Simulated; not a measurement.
Values are calculated unless marked as measured or tabulated.
Species: Pm. Configuration: [Xe] 4f3 6s2 6p2 (not the ground configuration).

Code: a radial shooting solver on a logarithmic mesh with Libxc functionals. Model: scalar-relativistic Kohn-Sham, SCAN, spin-polarised, spherical densities, finite nucleus; open shells are filled with parallel spins first (spin-orbit coupling, left out, can overturn this in heavy ions); meta-GGA in the generalised Kohn-Sham scheme; Fermi nuclear charge, rms radius 4.962 fm.

Energy parts (eV):
total: -272687.61
kinetic: 290844.51
electron-nucleus: -661815.56
Hartree: 104509.83
exchange-correlation: -6226.39

Orbitals (lengths in bohr, moments of r in powers of bohr; r(90%) holds 90 % of the orbital's charge):
| orbital | occ. | eigenvalue (eV) | r(90%) |
|---|---|---|---|
| 1s up | 1 | -45108.08 | 0.0419 |
| 1s down | 1 | -45108.07 | 0.0419 |
| 2s up | 1 | -7373.461 | 0.153 |
| 2s down | 1 | -7373.416 | 0.153 |
| 2p up | 3 | -6582.756 | 0.142 |
| 2p down | 3 | -6582.715 | 0.142 |
| 3s up | 1 | -1636.300 | 0.382 |
| 3s down | 1 | -1634.977 | 0.381 |
| 3p up | 3 | -1386.170 | 0.387 |
| 3p down | 3 | -1384.807 | 0.387 |
| 3d up | 5 | -1043.668 | 0.369 |
| 3d down | 5 | -1042.548 | 0.368 |
| 4s up | 1 | -347.8441 | 0.847 |
| 4s down | 1 | -344.5856 | 0.847 |
| 4p up | 3 | -264.9330 | 0.906 |
| 4p down | 3 | -261.6229 | 0.907 |
| 4d up | 5 | -147.5684 | 1.02 |
| 4d down | 5 | -144.1152 | 1.02 |
| 4f up | 3 | -21.8100 | 1.46 |
| 5s up | 1 | -56.9285 | 1.96 |
| 5s down | 1 | -55.7453 | 1.99 |
| 5p up | 3 | -35.2435 | 2.27 |
| 5p down | 3 | -34.3412 | 2.29 |
| 6s up | 1 | -7.4155 | 5.26 |
| 6s down | 1 | -5.9869 | 5.20 |
| 6p up | 2 | -3.5639 | 6.48 |

The highest occupied level is 6p up at -3.564 eV. Summed over all electrons, <r^2> = 108.4 bohr^2, which gives a Langevin (diamagnetic) susceptibility term of -85.8 x 10^-6 cm^3/mol. The density falls to 0.001 e/bohr^3 at r = 5.76 bohr. Spin moment in Bohr magnetons: 5.

Empty levels of this run are not shown, since the potential may be unsettled where no density lies.

The calculation behind this took 1.3 s (wall time) on one thread (processor not recorded).
